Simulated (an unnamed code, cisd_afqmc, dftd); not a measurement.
Species: NCO, charge 0, doublet. NCO (SMILES [N]=C=O, doublet).
B3LYP-D3(BJ)/def2-TZVP minimum from the unnamed code:
```
C
O 1 1.1754
N 1 1.2216 2 180.00
```
Charge 0, spin multiplicity 2.

Wanted: enthalpy of formation at 298 K (by atomisation, with harmonic B3LYP-D3(BJ) thermal terms and the atoms' measured values of the G2/97 table; no spin-orbit terms), in kcal/mol. Open shells are spin-unrestricted; no spin-orbit coupling. Correlated methods leave the cores frozen. Rows without X2C or -DK are non-relativistic. AFQMC is phaseless with a CISD trial state; ± is one standard error, without the phaseless bias. Outlying blocks are dropped, and bars are widened where a walk drifts. Over all cases where full CI ran beside it in this data, AFQMC minus full CI had a median of +0.1 mEh and passed +0.4 mEh in a tenth of the cases. CBS(X,Y): correlation extrapolated as X^-3, Hartree-Fock from the larger set (Q,5: extrapolated as (X+1)exp(-9√X)). A bracket is a step between two methods taken in the basis named. The functionals are non-relativistic, so their misses hold any scalar relativity. 'core' is core correlation in cc-pwCVTZ, 'X2C' scalar relativity in cc-pVTZ-DK, both at CCSD(T). The UHF reference of CNO ([N]=C=O, doublet) is spin-contaminated (<S^2> up to 0.10 over the pure value in the sets run).

Measured: 30.4 kcal/mol, 127.4 kJ/mol (Active Thermochemical Tables 1.112 (ions: stationary electron), as tabulated in the package chemicals); atomic spin-orbit terms, which the calculations lack, would raise the computed values.

```tsv
level	program	enthalpy of formation at 298 K (kcal/mol)	error against that value
PBE0-D4/def2-TZVPD	unnamed code + dftd4	22.8	-7.6
r2SCANh-D4/def2-TZVPD	unnamed code + dftd4	30.8	0.4
CCSD/cc-pVQZ	unnamed code	50.4	20.0
CCSD(T)/CBS(cc-pVTZ,cc-pVQZ)	unnamed code	32.8	2.4
CCSDT(Q)/aug-cc-pVDZ	unnamed code	64.0	33.6
AFQMC/CISD/cc-pVTZ	cisd_afqmc	45.4 ± 0.6	15.0
CCSD(T)/CBS(cc-pVQZ,cc-pV5Z) + [CCSDT(Q) - CCSD(T)]/cc-pVDZ + core + X2C	unnamed code	29.7	-0.7
CCSD(T)/CBS(cc-pVQZ,cc-pV5Z) + [CCSDT(Q) - CCSD(T)]/cc-pVTZ + [CCSDTQ - CCSDT(Q)]/cc-pVDZ + core + X2C	unnamed code	30.4	0.0
```
